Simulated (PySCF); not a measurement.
CHOS, charge +1, singlet, geometry from GFN2-xTB.

Here is a job for PySCF.
```python
from pyscf import gto, scf, dft

mol = gto.Mole()
mol.atom = '''
    O    -0.34180530    0.10102109   -1.68704513
    C    -0.13121664    0.04098022   -0.58326032
    S     0.27585043   -0.09473859    0.97470948
    H    -0.89186473    0.46176743    1.40057134
'''
mol.basis = 'def2-svp'
mol.charge = 1
mol.verbose = 3
mol.build()

mf = dft.RKS(mol)
mf.xc = 'camb3lyp'
mf = mf.density_fit(auxbasis='def2-universal-jkfit')
mf.kernel()
```

What does this run give for the total energy, nuclear repulsion energy, Mulliken (on the basis functions themselves) charges in atom order, number of basis functions, HOMO-LUMO gap?


```
Item                                                                                             Value
------------------------------------------------------------------  ----------------------------------
total energy                                                                            -511.529273 Ha
nuclear repulsion energy                                                                    87.7584 Eh
Mulliken (on the basis functions themselves) charges in atom order  O1 0.20, C2 0.24, S3 0.34, H4 0.22
number of basis functions                                                                           51
HOMO-LUMO gap                                                                                  9.59 eV
```
